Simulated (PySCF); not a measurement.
# Computed data sheet: `CC#N->[Si](Cl)(Cl)(Cl)(Cl)<-N#CC` (trans-Si(NCMe)2Cl4)

trans-Si(NCMe)2Cl4, C4H6Cl4N2Si.
Bonds: Si1–N2, Si1–N8, Si1–Cl14, Si1–Cl15, Si1–Cl16, Si1–Cl17, N2–C3, C3–C4, N8–C9, C9–C10. Hydrogens: H5, H6, H7 on C4; H11, H12, H13 on C10.

PBE0-D3(BJ)/def2-SVP geometry optimisation, gas phase (PySCF):

```yaml
Rotational_constants_A_B_C: 0.767, 0.389, 0.389 GHz
```

wB97X-D/def2-SVPD ground state and vertical TDDFT (core frozen in the response) (PySCF):

```yaml
Dipole_moment: 0.00 D
HOMO_energy: -8.48 eV
LUMO_energy: 0.95 eV
HOMO–LUMO_gap: 9.43 eV
Lowest_singlet_excitation: 5.69 eV (218 nm, f = 0.000 summed over 2 states within 0.01 eV)
Strongest_line_among_the_10_lowest_singlet_transitions: S4/S5 at 5.85 eV (212 nm, f = 0.008 summed over these states)
Lowest_triplet_excitation_Tamm–Dancoff: 5.51 eV
Static_isotropic_polarisability: 143.8 au
Electronic_spatial_extent_⟨r²⟩_about_the_centre_of_nuclear_charge: 3325 bohr²
```

From PBE0/pcSseg-1 ground state and GIAO shieldings, non-relativistic (PySCF):

```yaml
Lowest_Hirshfeld_atomic_charge: -0.26 e on Cl14/Cl15/Cl16/Cl17
Highest_Hirshfeld_atomic_charge: +0.31 e on Si1
13C_chemical_shifts_computed_TMS_as_zero_by_class: 112.5 (C3/C9), 1.2 (C4/C10) ppm
1H_chemical_shifts_computed_TMS_as_zero_by_class: 2.28 (H5/H6/H7/H11/H12/H13) ppm
Isotropic_shieldings_of_nuclei_other_than_C_and_H_by_class: 23 (N2/N8), 532 (Si1), 614 (Cl14/Cl15/Cl16/Cl17) ppm
Mayer_bond_orders_between_heavy_atoms: Si1–N2 0.34, Si1–N8 0.34, Si1–Cl14 0.82, Si1–Cl15 0.82, Si1–Cl16 0.82, Si1–Cl17 0.82, N2–C3 2.83, C3–C4 1.05, N8–C9 2.83, C9–C10 1.05
```

Monoisotopic mass from the formula: 249.9054 u.

With B = h/(8π²I), that is 505.379 GHz u Å² over I, the principal moments of inertia are 658.7, 1300.0 and 1300.0 u Å² (most abundant isotopes); the inertial defect Ic − Ia − Ib is -658.7 u Å² (zero for a rigid planar frame, negative otherwise). The rotational constants are those of a nearly prolate symmetric top. The largest Löwdin shares of the HOMO are 0.25 on Cl14, 0.25 on Cl17, 0.25 on Cl16 and 0.25 on Cl15. The 10 singlets span 5.69 to 6.71 eV, and their oscillator strengths add up to 0.01. The polarisability is 21.31 Å³ as a volume (1 au = 0.148185 Å³), or 1.14 au for each of the 126 electrons. No computed singlet falls in the visible range (750 to 380 nm, 1.65 to 3.26 eV); S1 lies 2.43 eV above its blue end. S1 lies 3.74 eV below the HOMO–LUMO gap. The vertical singlet–triplet gap S1 − T1 is 0.18 eV (TDDFT singlet less Tamm–Dancoff triplet).

For the NMR shielding job (PBE0/pcSseg-1), the run took 49 s wall, 1.9 min CPU (grids of density and orbitals included) on Intel Xeon Platinum 8488C, 2 threads, no GPU, on a shared host, and the process peaked at 2.1 GiB of memory.
